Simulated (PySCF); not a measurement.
Isomers of C6H11F3, one GFN2-xTB conformer each. Single-point energies are computed at PBE0/pcSseg-1 (PySCF, gas phase, no added dispersion term), electronic only.

| SMILES | GFN2-xTB relative energy (kJ/mol) |
| --- | --- |
| CC[C@@](C)(F)CC(F)F | 18.3 |
| CC(C)[C@@H](CF)C(F)F | 36.5 |
| CC(C)[C@H](C)C(F)(F)F | 0.0 |
| CC(C)(C)C(F)(F)CF | 28.4 |
| CC(C)[C@@](C)(F)C(F)F | 32.6 |
| CC[C@@](C)(CF)C(F)F | 28.9 |
| CCC[C@@H](CF)C(F)F | 35.0 |
| CC[C@@H](C)[C@@H](F)C(F)F | 45.3 |

Conformers: `[CH3:1][CH2:2][C@@:3]([CH3:4])([F:5])[CH2:6][CH:7]([F:8])[F:9]` with C1–C2–C3–C4 67°, C2–C3–C6–C7 -60°, C3–C6–C7–F8 81°; `[CH3:1][CH:2]([CH3:3])[C@@H:4]([CH2:5][F:6])[CH:7]([F:8])[F:9]` with C1–C2–C4–C5 -59°, C2–C4–C5–F6 71°, C2–C4–C7–F8 50°; `[CH3:1][CH:2]([CH3:3])[C@H:4]([CH3:5])[C:6]([F:7])([F:8])[F:9]` with C1–C2–C4–C5 -78°; `[CH3:1][C:2]([CH3:3])([CH3:4])[C:5]([F:6])([F:7])[CH2:8][F:9]` with C2–C5–C8–F9 -42°; `[CH3:1][CH:2]([CH3:3])[C@@:4]([CH3:5])([F:6])[CH:7]([F:8])[F:9]` with C1–C2–C4–C5 -57°, C2–C4–C7–F8 48°; `[CH3:1][CH2:2][C@@:3]([CH3:4])([CH2:5][F:6])[CH:7]([F:8])[F:9]` with C1–C2–C3–C4 -61°, C2–C3–C5–F6 54°, C2–C3–C7–F8 179°; `[CH3:1][CH2:2][CH2:3][C@@H:4]([CH2:5][F:6])[CH:7]([F:8])[F:9]` with C1–C2–C3–C4 173°, C2–C3–C4–C5 68°, C3–C4–C5–F6 -177°, C3–C4–C7–F8 64°; `[CH3:1][CH2:2][C@@H:3]([CH3:4])[C@@H:5]([F:6])[CH:7]([F:8])[F:9]` with C1–C2–C3–C4 61°, C2–C3–C5–F6 -58°, C3–C5–C7–F8 36°.

Q: What does PBE0/pcSseg-1 give for the same structures?

A: 
```csv
SMILES,PBE0/pcSseg-1 E (Eh),PBE0/pcSseg-1 (kJ/mol),GFN2-xTB (kJ/mol),point group
CC(C)[C@H](C)C(F)(F)F,-534.19930,0.0,0.0,C1
CC[C@@](C)(F)CC(F)F,-534.18528,36.8,18.3,C1
CC(C)[C@@](C)(F)C(F)F,-534.18032,49.8,32.6,C1
CC(C)(C)C(F)(F)CF,-534.17837,55.0,28.4,C1
CC[C@@](C)(CF)C(F)F,-534.17739,57.5,28.9,C1
CCC[C@@H](CF)C(F)F,-534.17478,64.4,35.0,C1
CC(C)[C@@H](CF)C(F)F,-534.17344,67.9,36.5,C1
CC[C@@H](C)[C@@H](F)C(F)F,-534.17329,68.3,45.3,C1
```

Both levels put the same isomer lowest; measured from each level's own lowest isomer, the values differ by up to 31.4 kJ/mol (CC(C)[C@@H](CF)C(F)F: 36.5 against 67.9). Neighbours about 10 kJ/mol apart or less (CC(C)[C@@](C)(F)C(F)F and CC(C)(C)C(F)(F)CF; CC(C)(C)C(F)(F)CF and CC[C@@](C)(CF)C(F)F; CC[C@@](C)(CF)C(F)F and CCC[C@@H](CF)C(F)F; CCC[C@@H](CF)C(F)F and CC(C)[C@@H](CF)C(F)F; others) can change places with a better method, another conformer or zero-point energy.

Q: Which frontier levels, dipoles and rotational constants go with these structures?

A: 
```
                   SMILES  HOMO (eV, PBE0/pcSseg-1)  LUMO (eV)  dipole (D)      A, B, C (MHz)
    CC(C)[C@H](C)C(F)(F)F                     -9.41       1.25        2.42   2386, 1126, 1081
      CC[C@@](C)(F)CC(F)F                     -9.07       1.31        2.43  2126, 1134, 913.5
    CC(C)[C@@](C)(F)C(F)F                     -8.99       1.42        1.77   2239, 1263, 1088
        CC(C)(C)C(F)(F)CF                     -8.92       1.43        1.30   1872, 1508, 1264
      CC[C@@](C)(CF)C(F)F                     -9.01       1.31        2.08   1907, 1313, 1045
       CCC[C@@H](CF)C(F)F                     -9.02       1.29        2.22  1782, 1002, 743.8
     CC(C)[C@@H](CF)C(F)F                     -9.02       1.21        2.21  1866, 1259, 980.3
CC[C@@H](C)[C@@H](F)C(F)F                     -9.06       1.42        1.80  2327, 1017, 846.8
```

Run times: 8 timed runs behind this (PBE0/pcSseg-1 NMR shielding; inputs of 20 atoms) took 36 to 81 s of wall time each (median 65 s), on one thread of various AMD EPYC, Arm Neoverse and Intel Xeon processors (where recorded). Some hosts were shared with other jobs.
